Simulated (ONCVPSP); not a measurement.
# Configuration tests for osmium (ONCV)

osmium (Os), optimised norm-conserving Vanderbilt (ONCV), made with ONCVPSP 4.0.1 (PBE, fully relativistic). Core [Kr] 4d10 4f14 5s2, reference 5p6 5d6.5 6s1.5. Waves: 6s: rc 2.10 bohr, ncon 5, nbas 8, qcut 2.8 1/bohr, 2 projectors, debl 1.4 Ha; 5p: rc 1.90 bohr, ncon 4, nbas 7, qcut 9.2 1/bohr, 2 projectors, debl 3.6 Ha; 5d: rc 1.70 bohr, ncon 4, nbas 8, qcut 5.2 1/bohr, 1 projector; f scattering state at 0.14 Ha: rc 1.95 bohr, ncon 4, nbas 8, qcut 6.7 1/bohr, 2 projectors, debl 2.2 Ha. Local part: polynomial inside 1.65 bohr (lpopt 1, dvloc0 3 Ha). Core correction: Teter function, fcfact 3.75, rcfact 1.2.

Open shells are filled in proportion to 2j + 1.

Energies are relative to the spin-unpolarised reference configuration 5p6 5d6.5 6s1.5; without spin polarisation the order of configurations can differ from experiment. Not all tests gave a result: 1 of 4 tests not solved or not reliable.

```tsv
valence configuration	charge	ΔE all-electron (eV)	error AE − PS (meV)
5p6 5d6 6s2	0	-0.050	-4.0
5p6 5d6 6s1	+1	9.535	+0.6
5p6 5d6 6s0	+2	26.454	-0.7
```

Levels in the configuration 5p6 5d6 6s2:

| level | all-electron (eV) | pseudo (eV) |
| --- | --- | --- |
| 5p j=3/2 | -47.462 | -47.506 |
| 5p j=1/2 | -59.696 | -59.664 |
| 5d j=5/2 | -5.854 | -5.863 |
| 5d j=3/2 | -6.901 | -6.911 |
| 6s j=1/2 | -6.154 | -6.147 |

Note: ghosts flagged at negative energy: s at -121.2 eV, p1/2 at -106.3 eV; no localised positive-energy state flagged. A true bound ghost makes a file unfit for plane-wave use.

Cost: the ONCVPSP run behind this took 14 s on one thread of AMD EPYC 7R43. Launch command: `oncvpspr.x < Os.dat > Os.out`. The machine was shared with other jobs.
